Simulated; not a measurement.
The numbers below are computed, except where a source is named.
Species: Lr+. Configuration: [Rn] 5f14 7s2. Code: a radial shooting solver on a logarithmic mesh with Libxc functionals. Model: scalar-relativistic Kohn-Sham, LDA (Slater exchange, Perdew-Wang correlation), spin-polarised, spherical densities, point nucleus; hard spherical wall at 4 bohr.

Local quantities along the radius. ELF = 1/(1 + alpha^2) is the electron localisation function; alpha = (tau - tau_W)/tau_unif compares the Pauli kinetic energy density with that of the uniform gas (summed over spins); r v_xc is r times the local exchange-correlation potential of spin up (hartree bohr). tau is taken from the large components.

| r (bohr) | ELF | alpha | r v_xc |
|---|---|---|---|
| 0.0009901 | 1.000 | 0.01858 | -0.1465 |
| 0.001321 | 0.999 | 0.02297 | -0.1788 |
| 0.001761 | 0.999 | 0.02962 | -0.2164 |
| 0.002349 | 0.998 | 0.04031 | -0.2592 |
| 0.003133 | 0.997 | 0.05875 | -0.3063 |
| 0.004146 | 0.992 | 0.09205 | -0.3540 |
| 0.005529 | 0.975 | 0.1617 | -0.4018 |
| 0.007375 | 0.909 | 0.3165 | -0.4440 |
| 0.009836 | 0.697 | 0.6591 | -0.4787 |
| 0.01301 | 0.412 | 1.194 | -0.5127 |
| 0.01736 | 0.345 | 1.379 | -0.5714 |
| 0.02315 | 0.541 | 0.9206 | -0.6717 |
| 0.03088 | 0.734 | 0.6013 | -0.7875 |
| 0.04118 | 0.695 | 0.6626 | -0.8677 |
| 0.05449 | 0.423 | 1.167 | -0.9042 |
| 0.07268 | 0.403 | 1.218 | -0.9968 |
| 0.09694 | 0.671 | 0.7001 | -1.162 |
| 0.1293 | 0.594 | 0.8274 | -1.224 |
| 0.1711 | 0.326 | 1.438 | -1.230 |
| 0.2282 | 0.621 | 0.7817 | -1.417 |
| 0.3043 | 0.664 | 0.7111 | -1.471 |
| 0.4059 | 0.306 | 1.506 | -1.315 |
| 0.5413 | 0.544 | 0.9157 | -1.389 |
| 0.7163 | 0.606 | 0.8057 | -1.455 |
| 0.9553 | 0.478 | 1.045 | -1.375 |
| 1.274 | 0.487 | 1.027 | -1.267 |
| 1.699 | 0.385 | 1.265 | -1.108 |
| 2.249 | 0.310 | 1.492 | -0.9595 |
| 2.999 | 0.570 | 0.8693 | -0.7890 |

On this mesh the ELF has minima near r = 0.015, 0.063, 0.17, 0.41, 1.1, 2.2 bohr, which separate the shells, and maxima near 0.036 (0.75), 0.11 (0.69), 0.26 (0.71), 0.62 (0.63), 1.3 (0.49), 3.0 (0.57).

Timing: the calculation behind this needed 0.51 s of wall time on one thread (processor not recorded).
